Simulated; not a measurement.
Calculated with an electronic-structure code (gas phase, PBE0-D4/def2-TZVP geometries, no zero-point term in ΔE). CCSD(T)/CBS is the MP2 limit (def2-TZVPP, def2-QZVPP) plus CCSD(T) − MP2 in def2-TZVPP, frozen cores. This one scheme is used for every species. DFT in def2-TZVPP. HSE06 is defined as in plane-wave codes. Triplets are unrestricted, without spin–orbit coupling. One conformer a species, not always the lowest.

Reaction (formal loss of a carbene): `CC[SiH]1CO1` → `C[SiH]1CO1` + `[CH2]` (triplet)

**Question.** Is it downhill or uphill in electronic energy at CCSD(T)/CBS, and by how much? (Best estimate.)

**Answer.** The program gave: Uphill: ΔE = +423.5 kJ/mol.

**Question.** What do these levels give: PBE-QIDH, HSE06, CCSD(T)/def2-SVP, MP2/def2-TZVPP, HF/CBS(def2), CCSD/CBS(def2)? (Best estimate.)

**Answer.** The program gave: PBE-QIDH 419.4, HSE06 416.1, CCSD(T)/def2-SVP 409.4, MP2/def2-TZVPP 425.0, HF/CBS(def2) 276.0, CCSD/CBS(def2) 412.4 kJ/mol.

**Question.** What do rigid-rotor, harmonic-oscillator terms from PBE0-D4/def2-TZVP frequencies (298.15 K, 1 bar) make of the CCSD(T)/CBS value? (Estimate.)

**Answer.** The program gave: ΔZPE = -30.7 kJ/mol, ΔH = +399.4 kJ/mol, ΔS = 161 J/(mol·K), ΔG = +351.4 kJ/mol. Open shells count their whole term as degenerate.

Largest T1 diagnostic among the species: 0.013.

The D4 term adds +10.5 kJ/mol with B3LYP and +5.7 kJ/mol with PBE0; it sums over pairs of atoms, weighted by their polarisabilities, and B3LYP, whose exchange is more repulsive, gets the larger term. From PBE to PBE0 (25 % exact exchange), in def2-TZVPP and without D4, ΔE moves by −7.6 kJ/mol.

B3LYP here is the variant with VWN-RPA as its local correlation; programs differ in this.

Wall-clock times of runs on species here (3 to 13 atoms): PBE0-D4/def2-TZVPP single point (3 runs), 0.5 to 3.2 s each on 2 to 4 threads; CCSD(T)/def2-QZVPP single point, 5.5 s on 2 threads; MP2/def2-QZVPP single point (2 runs), 26 to 30 s each on 2 to 4 threads; PBE0-D4/def2-TZVP vibrational analysis (3 runs), 1.9 s to 3.1 min each on 2 to 4 threads. They ran on various AMD EPYC and Arm Neoverse processors. The hosts were shared, and the program was a development build.
